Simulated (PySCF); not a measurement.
Spinor energies of Pa⁸²⁺ (protactinium, charge +82)

Start: [He] 2s2 2p5; 2p1/2 filled at m_j = -1/2, +1/2; 2p3/2 filled at m_j = -1/2, +1/2, +3/2. Calculated with PySCF 2.14 in an uncontracted even-tempered set (16 s from 78 bohr⁻², ratio 2.4; 14 p from 100 bohr⁻², ratio 2.4; 5 d from 340 bohr⁻², ratio 2.6; 4 f from 510 bohr⁻², ratio 2.6): generalised Hartree-Fock with the X2C-1e Hamiltonian and a Gaussian nucleus; one run each with spin-orbit coupling (SO) switched off, then screened by Boettger's factors.

| spinor shell | electrons | ε, spin-free (eV) | ε, screened SO (eV) | weight of nominal j (screened SO) | rms radius, screened SO (bohr) |
| --- | --- | --- | --- | --- | --- |
| 1s1/2 | 2 | -122301.9 | -122218.4 | 1.000 | 0.0155 |
| 2s1/2 | 2 | -29520.8 | -29497.3 | 1.000 | 0.0617 |
| 2p1/2 | 2 | -26123.0 | -28893.8 | 1.000 | 0.0516 |
| 2p3/2 | 3 | -26123.0 | -25124.2 | 1.000 | 0.0604 |

```tsv
quantity	spin-free	screened SO
E (hartree)	-16692.53988	-16789.35775
M_J	3/2	3/2
⟨J²⟩	3.750	3.750
⟨L²⟩	2.000	2.068
⟨S²⟩	0.750	0.818
```

Each row is a mean over spinors that exchange with the open shell spreads, by up to 85.068 eV (2s1/2).

Breit and QED terms are absent; they matter most for the inner s and p1/2 levels.

Densities and radii are taken from the X2C orbitals without a picture-change correction, which distorts them close to the nucleus.

Without spin-orbit coupling the j labels of p, d and f shells carry no meaning; the spin-free column gives the mean over the occupied spinors of each nl shell.
